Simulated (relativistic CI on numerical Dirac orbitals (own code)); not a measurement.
# Inner-shell lines of Lv⁸²⁺

These numbers are calculated, not measured: Dirac-Coulomb-Breit CI, orbitals from a KLI potential per configuration, model QED (radiative potential, 1s self-energy scaled to tabulated hydrogen-like ionisation energies up to Z = 110 and extrapolated), unscaled Slater integrals (own radial code, finite nucleus).

CI space (outside the closed core [Ne] 3s2 3d10): 3p⁶4s²4p⁴, 3p⁵4s²4p⁴4d, 3p⁵4s²4p⁴5s, 3p⁵4s²4p⁴5d, 3p⁶4s4p⁵, 3p⁵4s4p⁵5d, 3p⁵4s4p⁵5s. Levels of other configurations are missing.

The table holds the strongest lines. The upper levels have an inner-shell vacancy. Auger decay, open to those above the ionisation limit, is not computed, and radiative decays to configurations outside the model are missing too. Absolute energies can be off by a few tenths of a per cent, so close lines can change order. LS names give the leading component, which can be well under half, for lower levels too. Brackets number the levels in order of energy.

```csv
E (eV),Upper,Lower,A (s⁻¹),gA (s⁻¹)
7171.4,3p⁵4s²4p⁴4d ³D°2 [32],3p⁶4s²4p⁴ ³P2 [1],2.05e+14,1.02e+15
7177.2,3p⁵4s²4p⁴4d ³D°3 [34],3p⁶4s²4p⁴ ³P2 [1],8.76e+14,6.13e+15
7180.7,3p⁵4s²4p⁴4d ³P°1 [35],3p⁶4s²4p⁴ ³P2 [1],3.09e+14,9.26e+14
7182.9,3p⁵4s²4p⁴4d ¹P°1 [39],3p⁶4s²4p⁴ ¹S0 [2],5.17e+14,1.55e+15
7187.7,3p⁵4s²4p⁴4d ³D°2 [82],3p⁶4s²4p⁴ ³P1 [3],6.93e+14,3.46e+15
7189.0,3p⁵4s²4p⁴4d ¹F°3 [90],3p⁶4s²4p⁴ ¹D2 [4],8.35e+14,5.84e+15
7192.4,3p⁵4s²4p⁴4d ¹P°1 [91],3p⁶4s²4p⁴ ¹D2 [4],5.96e+14,1.79e+15
7192.9,3p⁵4s²4p⁴4d ¹P°1 [44],3p⁶4s²4p⁴ ¹S0 [2],4.29e+14,1.29e+15
7193.1,3p⁵4s²4p⁴4d ³P°2 [37],3p⁶4s²4p⁴ ³P2 [1],6.10e+14,3.05e+15
7196.2,3p⁵4s²4p⁴4d ¹D°2 [93],3p⁶4s²4p⁴ ¹D2 [4],7.84e+14,3.92e+15
7196.4,3p⁵4s²4p⁴4d ³D°1 [89],3p⁶4s²4p⁴ ³P1 [3],7.80e+14,2.34e+15
7200.8,3p⁵4s²4p⁴4d ¹P°1 [39],3p⁶4s²4p⁴ ³P2 [1],3.29e+14,9.86e+14
7210.8,3p⁵4s²4p⁴4d ¹P°1 [44],3p⁶4s²4p⁴ ³P2 [1],2.96e+14,8.89e+14
7223.5,3p⁵4s²4p⁴4d ³P°1 [99],3p⁶4s²4p⁴ ¹D2 [4],2.94e+14,8.82e+14
9696.0,3p⁵4s²4p⁴5d ³D°3 [145],3p⁶4s²4p⁴ ³P2 [1],3.24e+14,2.26e+15
9697.8,3p⁵4s²4p⁴5d ³P°2 [148],3p⁶4s²4p⁴ ³P2 [1],3.89e+14,1.95e+15
9700.6,3p⁵4s²4p⁴5d ¹P°1 [155],3p⁶4s²4p⁴ ¹S0 [2],4.28e+14,1.28e+15
9704.5,3p⁵4s4p⁵5d ³S1 [291],3p⁶4s4p⁵ ³P°2 [5],3.99e+14,1.20e+15
9705.0,3p⁵4s4p⁵5d ³P2 [292],3p⁶4s4p⁵ ³P°2 [5],2.42e+14,1.21e+15
9705.7,3p⁵4s4p⁵5d ³D3 [294],3p⁶4s4p⁵ ³P°2 [5],1.33e+14,9.29e+14
9710.4,3p⁵4s²4p⁴5d ¹P°1 [247],3p⁶4s²4p⁴ ¹D2 [4],3.63e+14,1.09e+15
9710.5,3p⁵4s²4p⁴5d ³D°1 [239],3p⁶4s²4p⁴ ³P1 [3],3.06e+14,9.17e+14
9710.8,3p⁵4s4p⁵5d ¹P1 [310],3p⁶4s4p⁵ ¹P°1 [6],3.04e+14,9.12e+14
9711.3,3p⁵4s²4p⁴5d ³D°2 [240],3p⁶4s²4p⁴ ³P1 [3],2.79e+14,1.40e+15
9711.9,3p⁵4s²4p⁴5d ¹D°2 [249],3p⁶4s²4p⁴ ¹D2 [4],2.57e+14,1.28e+15
9722.4,3p⁵4s4p⁵5d ³D3 [301],3p⁶4s4p⁵ ³P°2 [5],1.77e+14,1.24e+15
9723.7,3p⁵4s4p⁵5d ¹D2 [316],3p⁶4s4p⁵ ¹P°1 [6],2.83e+14,1.41e+15
9729.4,3p⁵4s²4p⁴5d ³D°3 [262],3p⁶4s²4p⁴ ¹D2 [4],2.18e+14,1.52e+15
9730.1,3p⁵4s²4p⁴5d ¹D°2 [263],3p⁶4s²4p⁴ ¹D2 [4],2.05e+14,1.02e+15
9731.7,3p⁵4s²4p⁴5d ³D°3 [158],3p⁶4s²4p⁴ ³P2 [1],1.45e+14,1.01e+15
10330.6,3p⁵4s²4p⁴4d ³P°2 [195],3p⁶4s²4p⁴ ³P2 [1],2.11e+14,1.05e+15
10333.1,3p⁵4s²4p⁴4d ³D°3 [197],3p⁶4s²4p⁴ ³P2 [1],2.30e+14,1.61e+15
10336.9,3p⁵4s²4p⁴4d ³G°3 [337],3p⁶4s²4p⁴ ¹D2 [4],2.14e+14,1.50e+15
12961.4,3p⁵4s²4p⁴5d ³D°3 [415],3p⁶4s²4p⁴ ³P2 [1],1.49e+14,1.04e+15
12973.9,3p⁵4s4p⁵5d ³P2 [482],3p⁶4s4p⁵ ³P°2 [5],1.73e+14,8.67e+14
```

The calculation behind this took 1.8 s (wall time) on one thread (processor not recorded).
